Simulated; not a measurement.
Frontier orbitals of `FC[S][GaH2]`.

Cartesian coordinates in Å:
```
F -1.137 -0.579 1.583
C -1.068 -0.798 0.227
S 0.625 -1.115 -0.313
Ga 1.414 0.940 -0.380
H -1.484 0.075 -0.277
H -1.655 -1.689 -0.005
H 0.371 2.080 -0.152
H 2.935 1.087 -0.683
```

The species carries charge 0 and has multiplicity 1. Correlated methods include outer-core shells of Ga, which these sets cover unevenly. Scalar relativity is left out up to krypton. Geometry: relaxed with PBE0-D4/def2-TZVP. It is one conformer, not always the lowest. Basis def2-TZVPP.

| functional | HOMO (eV) | LUMO (eV) |
| --- | --- | --- |
| LC-ωPBE | -10.38 | 0.41 |

Problem. Give HOMO and LUMO (eV) with LDA (SPW92), PBE, revPBE, BLYP, r2SCAN, B97M-V, PBE0, B3LYP, r2SCANh, r2SCAN0, HSE06 (plane-wave form), BHLYP, CAM-B3LYP, ωB97X-V, ωB97M-V, HF. (An estimate is asked.)

Solution. Computed: 
```csv
functional,HOMO,LUMO
LDA (SPW92),-6.72,-2.67
PBE,-6.55,-2.39
revPBE,-6.48,-2.27
BLYP,-6.39,-2.33
r2SCAN,-6.81,-2.15
B97M-V,-6.91,-2.34
PBE0,-7.71,-1.63
B3LYP,-7.48,-1.89
r2SCANh,-7.24,-1.88
r2SCAN0,-7.89,-1.48
HSE06 (plane-wave form),-7.31,-1.99
BHLYP,-8.74,-0.89
CAM-B3LYP,-9.01,-0.75
ωB97X-V,-10.03,0.28
ωB97M-V,-9.88,0.08
HF,-10.39,1.15
```

B3LYP here is the variant with VWN-RPA as its local correlation; programs differ in this. LC-ωPBE has ω = 0.4 bohr⁻¹. Positive LUMOs are unbound and depend on the basis.

Wall-clock times of runs on this molecule (8 atoms): LC-wPBE/def2-TZVPP single point, 1.6 s; PBE0-D4/def2-TZVPP single point, 1.9 s; wB97X-V/def2-TZVPP single point, 4.6 s; wB97M-V/def2-TZVPP single point, 7 s; PBE0-D4/def2-TZVP relaxation, 54 s; PBE0-D4/def2-TZVP vibrational analysis, 73 s. They ran on 4 threads of Arm Neoverse V2. The hosts were shared, so the times are rough. The program was a development build.
